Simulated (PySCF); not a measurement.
Deprotonation sites of 4-aminobenzonitrile

Molecule: 4-aminobenzonitrile, `N#Cc1ccc(N)cc1` (C7H6N2). Coordinates in Å; atoms count from 1 in this order:
```
N     4.1602    0.0850    0.1399
C     3.0003    0.0557    0.1042
C     1.5733    0.0214    0.0603
C     0.8122    0.8478    0.9033
C    -0.5714    0.8173    0.8605
C    -1.2464   -0.0411   -0.0294
N    -2.6149   -0.0953   -0.0503
C    -0.4788   -0.8692   -0.8715
C     0.9048   -0.8376   -0.8275
H     1.3200    1.5200    1.5977
H    -1.1474    1.4653    1.5257
H    -3.0752   -0.5543   -0.8227
H    -3.1419    0.6377    0.4014
H    -0.9824   -1.5457   -1.5664
H     1.4847   -1.4848   -1.4882
```

Computed at ωB97X-D3(BJ)/ma-def2-TZVP // PBE0-D3(BJ)/ma-def2-SVP with PySCF (density fitting, grid level 2). ωB97X-D3(BJ) is ωB97X-V with D3(BJ) in place of VV10. Zero-point and thermal terms (298.15 K, 1 bar) come from unscaled GFN2-xTB harmonic frequencies, with soft modes damped to free rotors in the entropy. These were taken at the GFN2-xTB minima.

```
                    site             product  ΔH(acid) / kJ/mol  ΔG(acid) / kJ/mol  gas share  above best in benzonitrile / kJ/mol  above best in toluene / kJ/mol
N7 (aryl amine nitrogen)  N#Cc1ccc([NH-])cc1               1477               1446   > 99.9 %                                  0.0                             0.0
    C5 (aromatic carbon)   N#Cc1c[c-]c(N)cc1               1611               1578    < 0.1 %                                112.8                           123.8
    C4 (aromatic carbon)   N#Cc1[c-]cc(N)cc1               1623               1590    < 0.1 %                                105.5                           127.0
```

ΔH and ΔG refer to AH → A⁻ + H⁺ in the gas phase. Shares are Boltzmann weights among the listed products; an error of 10 kJ/mol changes a ratio about 56-fold. Sites whose products fell apart, merged with another or lost in a GFN2-xTB screen aren't listed. Values in solvent are IEF-PCM free energies relative to the most favourable product.

Among these, N7 (aryl amine nitrogen) wins by 132 kJ/mol in gas-phase free energy over C5.

In benzonitrile the product from N7 is solvated 168 kJ/mol more strongly than the parent (electrostatics only).

In toluene the product from N7 is solvated 101 kJ/mol more strongly than the parent (electrostatics only).

Measured values (NIST Chemistry WebBook, evaluated or the median of agreeing entries): deprotonation enthalpy (ΔH) 1459 kJ/mol (computed 1477, difference 18); gas-phase acidity (ΔG) 1429 kJ/mol (computed 1446, difference 17). These are compared with the most favourable site that keeps the skeleton.

Hardware: 1 thread of Intel Xeon @ 2.70GHz, shared with other jobs. Command: `OMP_NUM_THREADS=1 python redox_run.py task.json out`. Structures, frequencies and single points: 17 min.
